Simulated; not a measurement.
Geometry optimisation of AuMe3(PF3) (C3H9AuF3P).

```yaml
crystal:
  periodic: [false, false, false]
  atoms:
    - {symbol: Au, position_ang: [-0.018300, 0.246320, -0.128390]}
    - {symbol: C, position_ang: [2.042970, 0.111530, -0.172610]}
    - {symbol: H, position_ang: [2.413140, 0.048020, -1.193860]}
    - {symbol: H, position_ang: [2.341890, -0.810670, 0.333500]}
    - {symbol: H, position_ang: [2.579410, 0.921000, 0.312320]}
    - {symbol: C, position_ang: [-0.017560, 2.257960, 0.041120]}
    - {symbol: H, position_ang: [-0.881350, 2.680480, -0.452430]}
    - {symbol: H, position_ang: [0.876240, 2.678140, -0.397780]}
    - {symbol: H, position_ang: [-0.050350, 2.529500, 1.087820]}
    - {symbol: C, position_ang: [-2.079090, 0.147500, -0.050260]}
    - {symbol: H, position_ang: [-2.514230, 0.139100, -1.047090]}
    - {symbol: H, position_ang: [-2.563360, 0.945470, 0.503350]}
    - {symbol: H, position_ang: [-2.363980, -0.790880, 0.431970]}
    - {symbol: P, position_ang: [0.024830, -2.202000, -0.080950]}
    - {symbol: F, position_ang: [-1.136780, -3.276090, -0.223890]}
    - {symbol: F, position_ang: [0.166690, -2.394860, 1.476220]}
    - {symbol: F, position_ang: [1.179840, -3.230510, -0.439050]}
basis:
  gaussian: {orbitals: def2-SVP}
hamiltonian: {xc: pbe, dispersion: d4}
scf: {lower_state_search: "off"}
output: {orbitals: {seedname: orbitals}}
relax: {f_tol: 0.02, max_steps: 100}
```

```sh
$ dft run in.yaml --threads 4 --pin off --events-out ev --progress --plain --max-ram 4787MiB
```

Shortened log:

```
Functional definition: PBE
mean field -24364.40049664 eV, -895.3752034679 hartree, gradient 6.2e-6 eV, S^2 0.000000; 0 other end points of the search recorded, 0 dependent functions left out
relax step   1: F+E_penalty+E_count = -24364.86980562 eV  Δ(F+E_penalty+E_count) = +0.000e0 eV  max|allowed force component| = 1.475e0 eV/Å  Δτ_max = 0.0000 Å  (22 SCF iters, accepted)
mean field -24364.86253934 eV, -895.3921832237 hartree, gradient 1.7e-6 eV, S^2 0.000000; 0 other end points of the search recorded, 0 dependent functions left out
relax step   2: F+E_penalty+E_count = -24365.32486390 eV  Δ(F+E_penalty+E_count) = -4.551e-1 eV  max|allowed force component| = 7.753e-1 eV/Å  Δτ_max = 0.1978 Å  (26 SCF iters, accepted)
mean field -24364.95501774 eV, -895.3955817421 hartree, gradient 1.6e-6 eV, S^2 0.000000; 0 other end points of the search recorded, 0 dependent functions left out
relax step   3: F+E_penalty+E_count = -24365.41798863 eV  Δ(F+E_penalty+E_count) = -9.312e-2 eV  max|allowed force component| = 6.819e-1 eV/Å  Δτ_max = 0.1844 Å  (26 SCF iters, accepted)
mean field -24364.97022052 eV, -895.3961404340 hartree, gradient 3.0e-6 eV, S^2 0.000000; 0 other end points of the search recorded, 0 dependent functions left out
relax step   4: F+E_penalty+E_count = -24365.43533679 eV  Δ(F+E_penalty+E_count) = -1.735e-2 eV  max|allowed force component| = 4.026e-1 eV/Å  Δτ_max = 0.1674 Å  (20 SCF iters, accepted)
mean field -24364.99846496 eV, -895.3971783983 hartree, gradient 2.2e-6 eV, S^2 0.000000; 0 other end points of the search recorded, 0 dependent functions left out
relax step   5: F+E_penalty+E_count = -24365.46354015 eV  Δ(F+E_penalty+E_count) = -2.820e-2 eV  max|allowed force component| = 1.594e-1 eV/Å  Δτ_max = 0.1238 Å  (20 SCF iters, accepted)
mean field -24365.00534716 eV, -895.3974313144 hartree, gradient 1.4e-6 eV, S^2 0.000000; 0 other end points of the search recorded, 0 dependent functions left out
relax step   6: F+E_penalty+E_count = -24365.46922499 eV  Δ(F+E_penalty+E_count) = -5.685e-3 eV  max|allowed force component| = 6.843e-2 eV/Å  Δτ_max = 0.0841 Å  (20 SCF iters, accepted)
mean field -24365.00964702 eV, -895.3975893314 hartree, gradient 1.2e-6 eV, S^2 0.000000; 0 other end points of the search recorded, 0 dependent functions left out
relax step   7: F+E_penalty+E_count = -24365.47395399 eV  Δ(F+E_penalty+E_count) = -4.729e-3 eV  max|allowed force component| = 7.374e-2 eV/Å  Δτ_max = 0.0602 Å  (20 SCF iters, accepted)
mean field -24365.01193790 eV, -895.3976735197 hartree, gradient 1.3e-6 eV, S^2 0.000000; 0 other end points of the search recorded, 0 dependent functions left out
relax step   8: F+E_penalty+E_count = -24365.47662130 eV  Δ(F+E_penalty+E_count) = -2.667e-3 eV  max|allowed force component| = 1.324e-1 eV/Å  Δτ_max = 0.0758 Å  (20 SCF iters, accepted)
mean field -24365.01395048 eV, -895.3977474804 hartree, gradient 1.6e-6 eV, S^2 0.000000; 0 other end points of the search recorded, 0 dependent functions left out
relax step   9: F+E_penalty+E_count = -24365.47855528 eV  Δ(F+E_penalty+E_count) = -1.934e-3 eV  max|allowed force component| = 9.195e-2 eV/Å  Δτ_max = 0.0386 Å  (21 SCF iters, accepted)
mean field -24365.01652622 eV, -895.3978421373 hartree, gradient 1.2e-6 eV, S^2 0.000000; 0 other end points of the search recorded, 0 dependent functions left out
relax step  10: F+E_penalty+E_count = -24365.48088892 eV  Δ(F+E_penalty+E_count) = -2.334e-3 eV  max|allowed force component| = 3.418e-2 eV/Å  Δτ_max = 0.0738 Å  (20 SCF iters, accepted)
mean field -24365.01710949 eV, -895.3978635721 hartree, gradient 2.0e-6 eV, S^2 0.000000; 0 other end points of the search recorded, 0 dependent functions left out
relax step  11: F+E_penalty+E_count = -24365.48138200 eV  Δ(F+E_penalty+E_count) = -4.931e-4 eV  max|allowed force component| = 1.297e-1 eV/Å  Δτ_max = 0.1091 Å  (20 SCF iters, accepted)
mean field -24365.01794855 eV, -895.3978944070 hartree, gradient 1.4e-6 eV, S^2 0.000000; 0 other end points of the search recorded, 0 dependent functions left out
relax step  12: F+E_penalty+E_count = -24365.48247482 eV  Δ(F+E_penalty+E_count) = -1.093e-3 eV  max|allowed force component| = 1.177e-1 eV/Å  Δτ_max = 0.0293 Å  (21 SCF iters, accepted)
mean field -24365.01934942 eV, -895.3979458879 hartree, gradient 1.1e-6 eV, S^2 0.000000; 0 other end points of the search recorded, 0 dependent functions left out
relax step  13: F+E_penalty+E_count = -24365.48405986 eV  Δ(F+E_penalty+E_count) = -1.585e-3 eV  max|allowed force component| = 3.237e-2 eV/Å  Δτ_max = 0.0256 Å  (22 SCF iters, accepted)
mean field -24365.01983277 eV, -895.3979636506 hartree, gradient 1.5e-6 eV, S^2 0.000000; 0 other end points of the search recorded, 0 dependent functions left out
relax step  14: F+E_penalty+E_count = -24365.48474135 eV  Δ(F+E_penalty+E_count) = -6.815e-4 eV  max|allowed force component| = 2.064e-2 eV/Å  Δτ_max = 0.0330 Å  (21 SCF iters, accepted)
mean field -24365.02005271 eV, -895.3979717333 hartree, gradient 2.8e-6 eV, S^2 0.000000; 0 other end points of the search recorded, 0 dependent functions left out
relax step  15: F+E_penalty+E_count = -24365.48523237 eV  Δ(F+E_penalty+E_count) = -4.910e-4 eV  max|allowed force component| = 1.800e-1 eV/Å  Δτ_max = 0.1635 Å  (20 SCF iters, accepted)
mean field -24365.02196598 eV, -895.3980420446 hartree, gradient 1.5e-6 eV, S^2 0.000000; 0 other end points of the search recorded, 0 dependent functions left out
relax step  16: F+E_penalty+E_count = -24365.48705790 eV  Δ(F+E_penalty+E_count) = -1.826e-3 eV  max|allowed force component| = 3.934e-2 eV/Å  Δτ_max = 0.0397 Å  (22 SCF iters, accepted)
mean field -24365.02288556 eV, -895.3980758385 hartree, gradient 1.2e-6 eV, S^2 0.000000; 0 other end points of the search recorded, 0 dependent functions left out
relax step  17: F+E_penalty+E_count = -24365.48803041 eV  Δ(F+E_penalty+E_count) = -9.725e-4 eV  max|allowed force component| = 1.370e-2 eV/Å  Δτ_max = 0.0544 Å  (21 SCF iters, accepted)
mean field -24365.02201989 eV, -895.3980440260 hartree, gradient 2.4e-6 eV, S^2 0.000000; 0 other end points of the search recorded, 0 dependent functions left out
relax step  18: F+E_penalty+E_count = -24365.48695661 eV  Δ(F+E_penalty+E_count) = +1.074e-3 eV  max|allowed force component| = 1.676e-1 eV/Å  Δτ_max = 0.1324 Å  (19 SCF iters, rejected (line search))
mean field -24365.02382590 eV, -895.3981103957 hartree, gradient 1.4e-6 eV, S^2 0.000000; 0 other end points of the search recorded, 0 dependent functions left out
relax step  19: F+E_penalty+E_count = -24365.48887570 eV  Δ(F+E_penalty+E_count) = -8.453e-4 eV  max|allowed force component| = 1.659e-2 eV/Å  Δτ_max = 0.0645 Å  (21 SCF iters, accepted)
mean field -24365.02367597 eV, -895.3981048857 hartree, gradient 2.0e-6 eV, S^2 0.000000; 0 other end points of the search recorded, 0 dependent functions left out
relax step  20: F+E_penalty+E_count = -24365.48835800 eV  Δ(F+E_penalty+E_count) = +5.177e-4 eV  max|allowed force component| = 1.141e-1 eV/Å  Δτ_max = 0.0985 Å  (20 SCF iters, rejected (line search))
mean field -24365.02430945 eV, -895.3981281655 hartree, gradient 1.3e-6 eV, S^2 0.000000; 0 other end points of the search recorded, 0 dependent functions left out
relax step  21: F+E_penalty+E_count = -24365.48930998 eV  Δ(F+E_penalty+E_count) = -4.343e-4 eV  max|allowed force component| = 2.434e-2 eV/Å  Δτ_max = 0.0485 Å  (21 SCF iters, accepted)
mean field -24365.02445826 eV, -895.3981336342 hartree, gradient 1.1e-6 eV, S^2 0.000000; 0 other end points of the search recorded, 0 dependent functions left out
relax step  22: F+E_penalty+E_count = -24365.48933811 eV  Δ(F+E_penalty+E_count) = -2.813e-5 eV  max|allowed force component| = 4.507e-2 eV/Å  Δτ_max = 0.0487 Å  (21 SCF iters, accepted)
mean field -24365.02446708 eV, -895.3981339586 hartree, gradient 1.4e-6 eV, S^2 0.000000; 0 other end points of the search recorded, 0 dependent functions left out
relax step  23: F+E_penalty+E_count = -24365.48933279 eV  Δ(F+E_penalty+E_count) = +5.321e-6 eV  max|allowed force component| = 6.929e-2 eV/Å  Δτ_max = 0.0247 Å  (21 SCF iters, rejected (line search))
mean field -24365.02473607 eV, -895.3981438438 hartree, gradient 1.4e-6 eV, S^2 0.000000; 0 other end points of the search recorded, 0 dependent functions left out
relax step  24: F+E_penalty+E_count = -24365.48966721 eV  Δ(F+E_penalty+E_count) = -3.291e-4 eV  max|allowed force component| = 2.183e-2 eV/Å  Δτ_max = 0.0121 Å  (22 SCF iters, accepted)
mean field -24365.02489525 eV, -895.3981496934 hartree, gradient 1.4e-6 eV, S^2 0.000000; 0 other end points of the search recorded, 0 dependent functions left out
relax step  25: F+E_penalty+E_count = -24365.48970736 eV  Δ(F+E_penalty+E_count) = -4.015e-5 eV  max|allowed force component| = 1.392e-2 eV/Å  Δτ_max = 0.0070 Å  (22 SCF iters, accepted)
mean field -24365.02499335 eV, -895.3981532983 hartree, gradient 1.4e-6 eV, S^2 0.000000; 0 other end points of the search recorded, 0 dependent functions left out
relax step  26: F+E_penalty+E_count = -24365.48981568 eV  Δ(F+E_penalty+E_count) = -1.083e-4 eV  max|allowed force component| = 8.591e-3 eV/Å  Δτ_max = 0.0223 Å  (21 SCF iters, accepted)
Total energy: -24365.48985772 eV, -895.4152367489 hartree
Atom 0 at    -0.056728     0.092934     0.002001 Å, force     0.000082    -0.008591    -0.006787 eV/Å
Atom 1 at     2.102965     0.118377     0.079440 Å, force     0.003713     0.001431     0.003256 eV/Å
Atom 2 at     2.506700    -0.011270    -0.946198 Å, force    -0.003287    -0.001519     0.005935 eV/Å
Atom 3 at     2.533456    -0.671469     0.728270 Å, force    -0.000810     0.005926    -0.003929 eV/Å
Atom 4 at     2.434304     1.100850     0.466862 Å, force    -0.000535    -0.005345    -0.001948 eV/Å
Atom 5 at    -0.024659     2.162039    -0.125237 Å, force    -0.000534    -0.000054     0.000843 eV/Å
Atom 6 at    -1.013467     2.550833    -0.427579 Å, force     0.002907    -0.001075     0.001642 eV/Å
Atom 7 at     0.756162     2.458062    -0.850815 Å, force    -0.002070    -0.001607     0.001908 eV/Å
Atom 8 at     0.244130     2.540571     0.880642 Å, force    -0.000092    -0.000334    -0.002470 eV/Å
Atom 9 at    -2.193949     0.183788    -0.093959 Å, force     0.000234    -0.000290     0.002244 eV/Å
Atom 10 at    -2.488058     0.588323    -1.083629 Å, force     0.001478    -0.000040     0.000574 eV/Å
Atom 11 at    -2.557841     0.875976     0.691307 Å, force    -0.000812    -0.000431    -0.000439 eV/Å
Atom 12 at    -2.680990    -0.800869     0.045743 Å, force    -0.000754     0.001299    -0.000349 eV/Å
Atom 13 at     0.049590    -2.227419     0.133172 Å, force     0.000731     0.002503    -0.001519 eV/Å
Atom 14 at    -1.262072    -3.146476     0.196817 Å, force     0.000763     0.002583    -0.000879 eV/Å
Atom 15 at     0.844038    -2.854150     1.373898 Å, force     0.001063     0.002413    -0.001894 eV/Å
Atom 16 at     0.806428    -2.960089    -1.070745 Å, force    -0.002077     0.003134     0.003812 eV/Å
Dipole moment:    -0.004648    -0.094225     0.008026 e Å
Checks for a lower state left out: stability, starts, cluster_reference, orbital_swaps, neighbouring_geometries, increment
```

Run time 1.7 min (4 threads of Arm Neoverse N1 on a shared host).

In the def2 sets Au takes a core potential; there is no spin–orbit coupling.
